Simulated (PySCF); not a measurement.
Molecule: `[O-][N+](C(C)(C)C)=O`, C₄H₉NO₂.

Cartesian coordinates in Å; atom numbers follow the order of the lines, from 1:
```xyz
16

C    -0.8066   -0.9004   -1.1608
C    -0.0061   -0.2471   -0.0398
C     1.1360    0.5993   -0.5896
C     0.4777   -1.2611    0.9787
N    -0.9674    0.7320    0.6520
O    -1.2054    0.5719    1.8245
O    -1.4273    1.6120   -0.0383
H    -0.1526   -1.5785   -1.7278
H    -1.6438   -1.4891   -0.7566
H    -1.2066   -0.1393   -1.8436
H     0.7537    1.3665   -1.2756
H     1.6874    1.0943    0.2239
H     1.8380   -0.0479   -1.1350
H     1.1520   -1.9711    0.4775
H    -0.3594   -1.8214    1.4153
H     1.0262   -0.7765    1.7975
```

Geometry PBE0-D3(BJ)/def2-SVP throughout; GIAO in PySCF, gas phase, one conformer, non-relativistic; equivalent atoms averaged; functional PBE0.

Task: How do the absolute shieldings σ depend on the basis set? (ppm; last column core-seconds on 1 thread of an Intel Xeon 6975P-C, shared host)

Result: 
```tsv
basis set	functions	C2	C1/C3/C4	N5	O6/O7	H8/H9/H10/H11/H12/H13/H14/H15/H16	core-s
STO-3G	44	169.0	208.8	92.8	-238.1	31.19	3
6-31G	81	117.0	170.7	-147.5	-323.2	30.89	6.4
6-31G*	116	116.6	167.0	-127.2	-252.8	30.50	9
6-311+G(2d,p)	243	102.6	158.1	-162.5	-299.1	30.05	26
```

Task: Which nucleus moves most, in ppm?

Result: N5 (nitrogen bonded to C, 2 O): from -162.5 ppm with 6-311+G(2d,p) to 92.8 ppm with STO-3G. The smallest spread is 1.14 ppm, at H8/H9/H10/H11/H12/H13/H14/H15/H16. Proton shifts span only some 12 ppm, so a few tenths of a ppm matter as much there as several ppm in carbon.

Task: Taking the largest basis, 6-311+G(2d,p) (243 functions), as the yardstick, rank the others by their worst heavy-atom deviation.

Result: 6-31G 24.1 ppm (81 functions), 6-31G* 46.3 ppm (116 functions), STO-3G 255.3 ppm (44 functions).

A small basis that lands close on one nucleus may do so by chance; judge by the trend and by all nuclei.
